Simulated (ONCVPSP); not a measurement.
## Configuration tests for bromine (Br) (ONCV)

Br, optimised norm-conserving Vanderbilt (ONCV), made with ONCVPSP 4.0.1 (PBE, scalar-relativistic). Core [Ne], reference 3s2 3p6 3d10 4s2 4p3 (charge +2). Waves: 3s+4s: rc 0.80 bohr, ncon 3, nbas 7, qcut 12.5 1/bohr, 2 projectors; 3p+4p: rc 0.75 bohr, ncon 4, nbas 8, qcut 22.2 1/bohr, 2 projectors; 3d: rc 0.65 bohr, ncon 5, nbas 9, qcut 22.4 1/bohr, local; f scattering state at 0.19 Ha: rc 0.65 bohr, ncon 4, nbas 8, qcut 16.8 1/bohr, 2 projectors, debl 1 Ha. Local part: the d channel. Core correction: Teter function fitted to the true core (icmod 2), fcfact 0.2.

Energies are relative to the spin-unpolarised reference configuration 3s2 3p6 3d10 4s2 4p3; without spin polarisation the order of configurations can differ from experiment.

```csv
valence configuration,charge,ΔE all-electron (eV),error AE − PS (meV)
3s2 3p6 3d10 4s2 4p5,0,-35.315,+2.4
3s2 3p6 3d10 4s2 4p4,+1,-22.761,+1.7
3s2 3p6 3d10 4s2 4p2,+3,33.983,-2.5
3s2 3p6 3d10 4s2 4p1,+4,80.008,-5.4
```

Levels in the configuration 3s2 3p6 3d10 4s2 4p1:

```json
{"level": "3s", "all-electron (eV)": "-292.105", "pseudo (eV)": "-292.106"}
{"level": "3p", "all-electron (eV)": "-227.492", "pseudo (eV)": "-227.475"}
{"level": "3d", "all-electron (eV)": "-120.564", "pseudo (eV)": "-120.568"}
{"level": "4s", "all-electron (eV)": "-67.317", "pseudo (eV)": "-67.314"}
{"level": "4p", "all-electron (eV)": "-52.289", "pseudo (eV)": "-52.284"}
```

Note: ghosts flagged at negative energy: f at -22525.3 eV; GHOST(+) flagged for s at 399.0 eV. A true bound ghost makes a file unfit for plane-wave use.

The ONCVPSP run behind this took 5.2 s on one thread (processor not recorded).
